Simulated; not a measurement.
All-electron atom: neutral flerovium in [Rn] 5f14 6d10 7s2 7p2 (a chosen configuration; the ground configuration is not known).

Method: scalar-relativistic Kohn-Sham, BLYP, spin-polarised, spherical densities, point nucleus; open shells are filled with parallel spins first (spin-orbit coupling, left out, can overturn this in heavy ions); computed with a radial shooting solver on a logarithmic mesh with Libxc functionals.

Energy parts (eV):
part                       energy
total                 -1345271.42
kinetic                1856781.09
electron-nucleus      -3656610.61
Hartree                 473914.30
exchange-correlation    -19356.21

Orbitals (lengths in bohr, moments of r in powers of bohr; <r^-3> diverges for s and p1/2; r(90%) holds 90 % of the orbital's charge):
| orbital | occ. | eigenvalue (eV) | <r^-3> | <r^2> | r(90%) | <r> |
|---|---|---|---|---|---|---|
| 1s up | 1 | -203931.8 | - | 0.0001291 | 0.0180 | 0.009354 |
| 1s down | 1 | -203931.8 | - | 0.0001291 | 0.0180 | 0.009354 |
| 2s up | 1 | -41930.42 | - | 0.001877 | 0.0626 | 0.03942 |
| 2s down | 1 | -41930.42 | - | 0.001877 | 0.0626 | 0.03942 |
| 2p up | 3 | -30724.04 | 127200 | 0.002035 | 0.0669 | 0.04060 |
| 2p down | 3 | -30724.04 | 127200 | 0.002035 | 0.0669 | 0.04060 |
| 3s up | 1 | -11278.35 | - | 0.01232 | 0.153 | 0.1035 |
| 3s down | 1 | -11278.35 | - | 0.01232 | 0.153 | 0.1035 |
| 3p up | 3 | -8305.357 | 33780 | 0.01527 | 0.172 | 0.1145 |
| 3p down | 3 | -8305.351 | 33780 | 0.01527 | 0.172 | 0.1145 |
| 3d up | 5 | -6637.609 | 2866 | 0.01310 | 0.164 | 0.1059 |
| 3d down | 5 | -6637.604 | 2866 | 0.01310 | 0.164 | 0.1059 |
| 4s up | 1 | -3251.878 | - | 0.05511 | 0.316 | 0.2208 |
| 4s down | 1 | -3251.869 | - | 0.05511 | 0.316 | 0.2208 |
| 4p up | 3 | -2294.448 | 9885 | 0.07161 | 0.362 | 0.2511 |
| 4p down | 3 | -2294.439 | 9885 | 0.07161 | 0.362 | 0.2511 |
| 4d up | 5 | -1660.607 | 792.7 | 0.07735 | 0.382 | 0.2595 |
| 4d down | 5 | -1660.599 | 792.7 | 0.07735 | 0.382 | 0.2595 |
| 4f up | 7 | -1081.080 | 186.1 | 0.06959 | 0.373 | 0.2459 |
| 4f down | 7 | -1081.071 | 186.1 | 0.06959 | 0.373 | 0.2459 |
| 5s up | 1 | -860.7926 | - | 0.2112 | 0.611 | 0.4345 |
| 5s down | 1 | -860.7767 | - | 0.2112 | 0.611 | 0.4345 |
| 5p up | 3 | -541.6814 | 2865 | 0.2899 | 0.719 | 0.5084 |
| 5p down | 3 | -541.6670 | 2865 | 0.2899 | 0.719 | 0.5084 |
| 5d up | 5 | -309.2707 | 204.2 | 0.3703 | 0.822 | 0.5721 |
| 5d down | 5 | -309.2522 | 204.2 | 0.3703 | 0.822 | 0.5721 |
| 6s up | 1 | -164.6492 | - | 0.8562 | 1.23 | 0.8771 |
| 6s down | 1 | -164.6068 | - | 0.8563 | 1.23 | 0.8771 |
| 5f up | 7 | -97.8176 | 35.80 | 0.5245 | 1.01 | 0.6729 |
| 5f down | 7 | -97.7916 | 35.81 | 0.5244 | 1.01 | 0.6728 |
| 6p up | 3 | -77.0858 | 599.5 | 1.368 | 1.57 | 1.106 |
| 6p down | 3 | -77.0509 | 599.6 | 1.366 | 1.57 | 1.105 |
| 6d up | 5 | -16.8371 | 25.93 | 2.782 | 2.32 | 1.554 |
| 6d down | 5 | -16.6564 | 26.26 | 2.736 | 2.30 | 1.543 |
| 7s up | 1 | -15.8029 | - | 5.272 | 3.14 | 2.163 |
| 7s down | 1 | -15.2770 | - | 5.182 | 3.11 | 2.144 |
| 7p up | 2 | -3.4298 | 39.77 | 14.87 | 5.44 | 3.582 |

The highest occupied level is 7p up at -3.430 eV. Spin moment in Bohr magnetons: 2.

The run behind this took 0.53 s of wall time on one thread of Intel Xeon Platinum 8488C. The host was shared with other jobs.
